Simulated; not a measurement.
Someone proposes this structure and relaxes it. SH3, start shape: T-shaped.

```xyz
4

S     -0.3416     0.0000     0.0000
H     -0.3416     0.0000     1.3662
H     -0.3416     0.0000    -1.3662
H      1.0247     0.0000     0.0000
```
Charge 0, spin multiplicity 2.

Task: Does this structure survive relaxation with PBE0-D3(BJ)/def2-TZVP, unrestricted as run, and what comes out?

Result: After 6 energy evaluations the energy has fallen by 5.69 kcal/mol and the intended bonds are there, in a shape that is T-shaped. The end point (C2v): first-order saddle, 500i cm⁻¹. The lowest imaginary mode moves mainly H2, H3. The symmetry of the start probably held the run here.
Pushed off the saddle, the structure relaxes by a further 0.86 kcal/mol and now the bonds are those of the previous point, in a shape that is T-shaped and slightly pyramidal (now against before: sorted bond angles differing by up to 23°). The end point (Cs): minimum.

Final geometry:
```xyz
4

S     -0.3433     0.0760     0.0000
H     -0.3239    -0.2297     1.4596
H     -0.3239    -0.2297    -1.4596
H      0.9910    -0.0068     0.0000
```

Another start of this set ends 1.66 kcal/mol lower at this level (H2S + H, closest contact H···H 3.37 Å; Cs). At the end point <S²> = 0.76. Bonds are judged by distance (1.2 times the sum of covalent radii, 1.32 for bridging hydrogen, 1.5 where pieces are held stiffly; atoms across a flat four-ring of two O, N, S or halogen bridges, and doubly bridged s-block atoms, are not joined).
